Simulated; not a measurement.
CH6F2Si2 can be A, `C[Si](F)(F)[SiH3]`, or B, `FC[SiH2][SiH2]F`.

Isolated molecules relaxed with PBE0-D4/def2-TZVP; ΔE leaves out vibrations. CCSD(T)/CBS adds triple-zeta CCSD(T) − MP2 to the extrapolated MP2 energy (def2 sets, frozen cores). Functionals use def2-TZVPP. B3LYP here is the variant with VWN-RPA as its local correlation; programs differ in this. Each species was taken in one conformer, which may not be the lowest.

A:

```xyz
11

C    -0.126   -0.066   -1.758
Si    0.605    0.467   -0.148
F     2.144    0.039   -0.121
F     0.591    2.063   -0.086
Si   -0.425   -0.357    1.790
H     0.429    0.375   -2.590
H    -0.090   -1.154   -1.859
H    -1.169    0.251   -1.835
H    -0.377   -1.844    1.786
H     0.267    0.153    3.002
H    -1.849    0.073    1.819
```

B:

Z-matrix (Å, degrees):
```
C
Si 1 1.901
F 1 1.391 2 109.9
H 1 1.095 2 111.5 3 -119.9
H 1 1.095 2 111.0 3 119.7
Si 2 2.344 1 110.1 3 -54.8
H 2 1.489 1 109.9 3 65.7
H 2 1.490 1 107.8 3 -175.7
F 6 1.608 2 108.5 1 -56.4
H 6 1.487 2 111.5 1 -174.9
H 6 1.485 2 112.0 1 62.6
```

(1) Which isomer does CCSD(T)/CBS put lower? Give the gap. (Best estimate.)

(2) Give E(B) − E(A) in kJ/mol with B3LYP, LDA (SPW92), PBE-D4, B2PLYP, CCSD(T)/def2-SVP, CCSD(T)/def2-TZVPP, HF/def2-TZVPP. (An estimate is asked.)

(3) Does the order hold for the free energy at 298.15 K (harmonic terms from PBE0-D4)? (Best estimate.)

Largest T1 diagnostic: 0.012.

## Answers

(1) Computed: A, by 284.6 kJ/mol.

(2) The program gave: B3LYP 272.4, LDA (SPW92) 274.0, PBE-D4 266.6, B2PLYP 280.3, CCSD(T)/def2-SVP 258.1, CCSD(T)/def2-TZVPP 281.4, HF/def2-TZVPP 278.5. None reverses the order clearly.

(3) The calculation gave: Yes: G(B) − G(A) = +280.1 kJ/mol, for one conformer each. Modes under 60 cm⁻¹, often nearly free rotors, make the harmonic entropy too high.

Leaving LDA and LC-ωPBE aside and taking each functional with its dispersion term where it has one, the values, not all of them listed here, spread over 21.4 kJ/mol, from revPBE-D4 to B97M-V. LDA lies +8.6 kJ/mol from PBE without D4. At CCSD(T), def2-SVP lies −26.4 kJ/mol from the extrapolated value and def2-TZVPP −3.1 kJ/mol.

Wall-clock times of runs on species here (11 atoms): revPBE-D4/def2-TZVPP single point (2 runs), 1.9 to 3.5 s each; PBE0-D4/def2-TZVPP single point (2 runs), 2.8 to 5.5 s each; LC-wPBE/def2-TZVPP single point, 4.4 s; B97M-V/def2-TZVPP single point (2 runs), 9 to 17 s each; PBE0-D4/def2-TZVP relaxation (2 runs), 18 to 61 s each; CCSD(T)/def2-TZVPP single point (2 runs), 2.8 to 4.9 min each. They ran on 4 threads of Arm Neoverse N1 or Arm Neoverse V1. The hosts were shared, and the program was a development build.
